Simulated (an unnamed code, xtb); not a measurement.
# C7H6N2: which of two isomers lies lower

Structure X: `Cc1ccc(C#N)cn1`, a singlet. Structure Y: `Cc1cccnc1C#N`, a singlet. Both are isolated molecules in the gas phase, relaxed with PBE0-D3(BJ)/def2-SVP.

X (Å):

| atom | x (Å) | y (Å) | z (Å) |
| --- | --- | --- | --- |
| C | -2.6501 | -0.8962 | -0.0865 |
| C | -1.5815 | 0.1524 | -0.1057 |
| C | -1.3291 | 0.9066 | -1.2635 |
| C | -0.3334 | 1.8682 | -1.2470 |
| C | 0.3954 | 2.0577 | -0.0637 |
| C | 1.4366 | 3.0332 | 0.0226 |
| C | 0.0714 | 1.2569 | 1.0413 |
| N | 2.2815 | 3.8238 | 0.0966 |
| N | -0.8831 | 0.3388 | 1.0173 |
| H | -3.6351 | -0.4602 | -0.3155 |
| H | -2.4541 | -1.6731 | -0.8422 |
| H | -2.6876 | -1.3635 | 0.9047 |
| H | -1.9159 | 0.7330 | -2.1681 |
| H | -0.1129 | 2.4708 | -2.1304 |
| H | 0.6217 | 1.3800 | 1.9805 |

Y (Å):

```xyz
15

C    -1.5464   -0.9632   -0.4015
C    -1.0823    0.4584   -0.3518
C    -1.4906    1.4156   -1.2833
C    -1.0266    2.7226   -1.1865
C    -0.1537    3.0464   -0.1467
C    -0.1993    0.9129    0.6489
C     0.2621   -0.0247    1.6443
N     0.2531    2.1625    0.7532
N     0.6077   -0.8092    2.4237
H    -0.6953   -1.6557   -0.4921
H    -2.0781   -1.2393    0.5222
H    -2.2207   -1.1298   -1.2519
H    -2.1753    1.1280   -2.0856
H    -1.3353    3.4837   -1.9059
H     0.2322    4.0658   -0.0394
```

Task: Which of the two would you expect CCSD(T)/def2-SVP + ΔMP2/def2-TZVPP electronic energies to favour?

Result: Structure X; the calculation gives E(Y) − E(X) = +0.072 eV.

How the difference moves with the method:

| level | geometry | E(Y) − E(X) (eV) | departure from the last row (eV) | job, with rough time for the two |
| --- | --- | --- | --- | --- |
| GFN2-xTB | GFN2-xTB | +0.106 | +0.034 | optimisation |
| HF/STO-3G | GFN2-xTB | +0.051 | −0.021 | single point, 0.48 s |
| r2SCAN-D4/def2-SVP | GFN2-xTB | +0.086 | +0.014 | single point, 4.9 s |
| PBE0-D3(BJ)/def2-SVP | PBE0-D3(BJ)/def2-SVP | +0.087 | +0.015 | optimisation, 38 s |
| HF/def2-SVP | PBE0-D3(BJ)/def2-SVP | +0.161 | +0.089 | part of the CCSD(T) run |
| MP2/def2-SVP | PBE0-D3(BJ)/def2-SVP | +0.025 | −0.047 | part of the CCSD(T) run |
| CCSD(T)/def2-SVP | PBE0-D3(BJ)/def2-SVP | +0.080 | +0.009 | single point |
| CCSD(T)/def2-SVP + ΔMP2/def2-TZVPP | PBE0-D3(BJ)/def2-SVP | +0.072 |  | single point, 2.5 min |

As drawn, both hold the same kinds of bond in the same numbers.

None of the levels shown reverses the order. The largest departure from CCSD(T)/def2-SVP + ΔMP2/def2-TZVPP is that of HF/def2-SVP, 0.089 eV. The last row adds to CCSD(T) the change of the MP2 difference between the two basis sets, here −0.009 eV.

With thermal terms from frequencies at re-optimised GFN2-xTB minima (ideal gas, soft modes damped towards free rotors, one conformer each, 298.15 K, 1 atm): the zero-point term adds +0.004 eV; ΔH is +0.075 and ΔG +0.077 eV.

The correlated steps freeze 9 core orbitals. Run with the unnamed code, xtb 6.7.1; the last row on 4 threads of Arm Neoverse V1 on a shared host.

Wall-clock times with 15 atoms in the input: unnamed code (10 runs), 0.24 to 61 s each. They ran on 4 threads of Arm Neoverse V1. Each time covers all that its run computed. The machines were shared, and the unnamed code was a development build.
